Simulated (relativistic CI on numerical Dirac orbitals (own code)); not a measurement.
Forbidden transitions in Rg XLIII

Method of calculation: Dirac-Coulomb-Breit CI, orbitals from a KLI potential per configuration, QED by a radiative potential, unscaled Slater integrals (own radial code, finite nucleus).

Configurations in the expansion (outside the closed core [Kr] 4d10 4f14): 5s2 5p6 5d, 5s2 5p6 5f, 5s2 5p5 5d2, 5s2 5p6 5g, 5s2 5p5 5d 5f, 5s2 5p6 6s, 5s 5p6 5d2, 5s2 5p5 5d 5g, 5s2 5p6 6p, 5s 5p6 5d 5f, 5s2 5p6 6d, 5s2 5p5 5d 6s, 5s 5p6 5d 5g, 5s2 5p6 6f, 5s2 5p5 5d 6p, 5s2 5p6 7s, 5s2 5p6 6g, 5s2 5p6 7p, 5p6 5d3, 5p5 5d4, 5p5 5d3 5f, 5p6 5d 5f2, 5p6 5f3, 5p5 5d2 5f2, 5p6 5f2 5g, 5p5 5d 5f3, 5p6 5f2 6s, 5s 5p6 5f2, 5s 5p5 5f3. Double excitations out of closed p, d and f shells are left out; levels of such configurations are missing from the list, as are those of other unlisted configurations, and high levels can miss mixing partners. These lack a partner that the ground configuration has and come out too high: 5s2 5p5 5d 5g, 5s2 5p5 5d 6s, 5s2 5p5 5d 6p, 5s2 5p6 6p, 5s2 5p6 6d.

```csv
λ vac (nm),Lower,Upper,Type,A (s⁻¹),E lower (Ry),E upper (Ry)
3.6704,5s2 5p5 5d2 4D°_5/2 [8],5s2 5p5 5d 6s 4F°_9/2 [138],E2,6.34e+07,14.5105,39.3378
3.7011,5s2 5p5 5d2 4G°_9/2 [9],5s2 5p5 5d 6s 4F°_9/2 [138],E2,1.13e+08,14.7166,39.3378
3.7043,5s2 5p5 5d2 2G°_7/2 [6],5s2 5p5 5d 6s 2F°_7/2 [132],E2,1.76e+08,12.1217,36.7220
3.7092,5s2 5p5 5d2 4F°_7/2 [10],5s2 5p5 5d 6s 4F°_9/2 [138],E2,1.13e+08,14.7701,39.3378
3.7122,5s2 5p6 5d 2D_3/2 [1],5s2 5p6 6s 2S_1/2 [34],E2,3.94e+08,0.0000,24.5482
3.7328,5s2 5p5 5d2 4P°_5/2 [12],5s2 5p5 5d 6s 4F°_9/2 [138],E2,3.82e+07,14.9253,39.3378
3.7442,5s2 5p5 5d2 2H°_11/2 [13],5s2 5p5 5d 6s 4F°_9/2 [138],E2,9.69e+07,14.9994,39.3378
4.1945,5s2 5p5 5d2 4G°_11/2 [23],5s2 5p5 5d 6s 4F°_9/2 [138],E2,1.73e+08,17.6125,39.3378
4.1950,5s2 5p5 5d2 2H°_11/2 [13],5s2 5p5 5d 6s 2F°_7/2 [132],E2,2.01e+08,14.9994,36.7220
4.2126,5s2 5p6 5d 2D_5/2 [2],5s2 5p6 6s 2S_1/2 [34],E2,3.95e+08,2.9160,24.5482
4.2282,5s2 5p5 5d2 2F°_7/2 [24],5s2 5p5 5d 6s 4F°_9/2 [138],E2,2.35e+07,17.7858,39.3378
4.2556,5s2 5p5 5d2 4F°_9/2 [26],5s2 5p5 5d 6s 4F°_9/2 [138],E2,3.19e+07,17.9246,39.3378
4.9746,5s2 5p5 5d 5f 4I_15/2 [78],5s2 5p5 5d 5f 2I_13/2 [293],E2,1.30e+07,33.1985,51.5168
4.9746,5s2 5p5 5d 5f 4I_15/2 [78],5s2 5p5 5d 5f 2I_13/2 [293],M1,6.58e+07,33.1985,51.5168
4.9907,5s2 5p5 5d2 4D°_5/2 [8],5s2 5p5 5d2 4P°_1/2 [73],E2,1.53e+07,14.5105,32.7700
5.0253,5s2 5p5 5d2 4G°_11/2 [23],5s2 5p5 5d2 2G°_9/2 [120],E2,1.25e+07,17.6125,35.7461
5.0253,5s2 5p5 5d2 4G°_11/2 [23],5s2 5p5 5d2 2G°_9/2 [120],M1,6.82e+07,17.6125,35.7461
5.0304,5s2 5p5 5d2 2F°_7/2 [24],5s2 5p5 5d2 2F°_5/2 [123],M1,4.98e+07,17.7858,35.9010
5.0311,5s2 5p5 5d2 2D°_5/2 [25],5s2 5p5 5d2 2F°_5/2 [123],M1,2.12e+07,17.7882,35.9010
5.0589,5s2 5p5 5d 5f 4G_11/2 [86],5s2 5p5 5d 5f 2I_13/2 [293],M1,6.48e+06,33.5035,51.5168
5.0589,5s2 5p5 5d 5f 4G_11/2 [86],5s2 5p5 5d 5f 2I_13/2 [293],E2,9.82e+06,33.5035,51.5168
5.0738,5s2 5p5 5d2 2F°_7/2 [24],5s2 5p5 5d2 2G°_9/2 [120],E2,3.78e+06,17.7858,35.7461
5.0745,5s2 5p5 5d2 2D°_5/2 [25],5s2 5p5 5d2 2G°_9/2 [120],E2,5.09e+06,17.7882,35.7461
5.0876,5s2 5p5 5d2 2H°_11/2 [13],5s2 5p5 5d2 2H°_9/2 [74],E2,1.27e+07,14.9994,32.9108
5.0876,5s2 5p5 5d2 2H°_11/2 [13],5s2 5p5 5d2 2H°_9/2 [74],M1,6.69e+07,14.9994,32.9108
5.1016,5s2 5p5 5d2 2G°_7/2 [14],5s2 5p5 5d2 2H°_9/2 [74],M1,4.52e+06,15.0486,32.9108
5.1016,5s2 5p5 5d2 2G°_7/2 [14],5s2 5p5 5d2 2H°_9/2 [74],E2,7.19e+06,15.0486,32.9108
5.1133,5s2 5p5 5d2 4F°_9/2 [26],5s2 5p5 5d2 2G°_9/2 [120],E2,1.83e+07,17.9246,35.7461
5.1133,5s2 5p5 5d2 4F°_9/2 [26],5s2 5p5 5d2 2G°_9/2 [120],M1,3.31e+07,17.9246,35.7461
5.1674,5s2 5p5 5d 5f 4G_11/2 [94],5s2 5p5 5d 5f 2I_13/2 [293],E2,9.48e+06,33.8819,51.5168
5.1791,5s2 5p5 5d2 2S°_1/2 [15],5s2 5p5 5d2 4P°_1/2 [73],M1,2.24e+07,15.1750,32.7700
5.1868,5s2 5p5 5d2 2F°_7/2 [16],5s2 5p5 5d2 2H°_9/2 [74],M1,6.38e+06,15.3419,32.9108
5.1868,5s2 5p5 5d2 2F°_7/2 [16],5s2 5p5 5d2 2H°_9/2 [74],E2,9.47e+06,15.3419,32.9108
5.1883,5s2 5p5 5d 5f 4H_13/2 [98],5s2 5p5 5d 5f 2I_13/2 [293],E2,1.58e+07,33.9528,51.5168
5.1883,5s2 5p5 5d 5f 4H_13/2 [98],5s2 5p5 5d 5f 2I_13/2 [293],M1,3.32e+07,33.9528,51.5168
5.2331,5s2 5p5 5d2 2F°_7/2 [28],5s2 5p5 5d2 2F°_5/2 [123],M1,2.42e+07,18.4875,35.9010
5.2372,5s2 5p5 5d2 4D°_5/2 [17],5s2 5p5 5d2 4P°_1/2 [73],E2,2.65e+07,15.3702,32.7700
5.2381,5s2 5p5 5d2 2G°_9/2 [19],5s2 5p5 5d2 2H°_9/2 [74],E2,1.52e+07,15.5140,32.9108
5.2381,5s2 5p5 5d2 2G°_9/2 [19],5s2 5p5 5d2 2H°_9/2 [74],M1,3.09e+07,15.5140,32.9108
5.2619,5s2 5p5 5d2 4S°_3/2 [18],5s2 5p5 5d2 4P°_1/2 [73],M1,4.76e+07,15.4519,32.7700
5.2801,5s2 5p5 5d2 2F°_7/2 [28],5s2 5p5 5d2 2G°_9/2 [120],M1,5.41e+06,18.4875,35.7461
5.2801,5s2 5p5 5d2 2F°_7/2 [28],5s2 5p5 5d2 2G°_9/2 [120],E2,8.20e+06,18.4875,35.7461
5.4067,5s2 5p5 5d2 2F°_5/2 [20],5s2 5p5 5d2 2H°_9/2 [74],E2,7.33e+06,16.0564,32.9108
5.7009,5s2 5p5 5d2 2D°_5/2 [32],5s2 5p5 5d2 2G°_9/2 [120],E2,6.82e+06,19.7613,35.7461
5.7011,5s2 5p5 5d2 2P°_1/2 [22],5s2 5p5 5d2 4P°_1/2 [73],M1,2.42e+07,16.7859,32.7700
```

Terms are leading LS components. Brackets give the number of a level in order of energy, since labels repeat. The list gives strong lines, with weight on those to low levels, among the lowest 400 of 7535 levels, so that lines to higher ones, which can be the strongest, are missing. Levels whose partners in the same complex of configurations lie outside the list can be far off, and so can their lines. Rates are taken at the computed energies, electric ones in the length gauge.

At this charge energies of transitions that change n are usually good to better than 1 %, and those within a shell (Δn = 0) to a few per cent.

LS names give the leading component of a level, which can be under half, so a name can repeat, a term be missing and a line seem to break the LS rules.

The run behind this needed 12 s of wall time on one thread of AMD EPYC 7B13 (Zen 3). The host was shared, so the time is rough.
